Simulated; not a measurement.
Coupled-cluster diagnostics for Ge2Cl2.

Geometry of the singlet (PBE-D4/def2-SVP):

```xyz
4

Ge    1.2331    0.2679    0.6751
Ge   -0.0854   -0.5060   -1.3359
Cl   -0.5585   -1.4176    0.9108
Cl   -0.5891    1.6557   -0.2500
```

Correlated methods freeze 28 core orbitals; core or outer-core shells of Ge are correlated, in sets that lack core-valence functions. The structure comes from a short search, and lower isomers may exist.

Q: Estimate the CCSD(T) correlation energy, the shares of MP2 and (T), T1 and the reference's ⟨S²⟩ for: charge 0, singlet, own geometry in def2-TZVPP; and the rough time on 4 threads of Arm Neoverse V2 on a shared host.

A: 
| state | basis | correlation (eV) | MP2 share (%) | (T) share (%) | T1 | ⟨S²⟩ (pure) | wall time |
| --- | --- | --- | --- | --- | --- | --- | --- |
| charge 0, singlet, own geometry | def2-TZVPP | -24.649 | 92.5 | 4.7 | 0.014 | 0.00 (0.00) | 50 s |
Customary marks for T1 are 0.02 (closed shells), 0.045 (open shells) and about 0.05 (3d metals). T1 stays under 0.02 throughout.
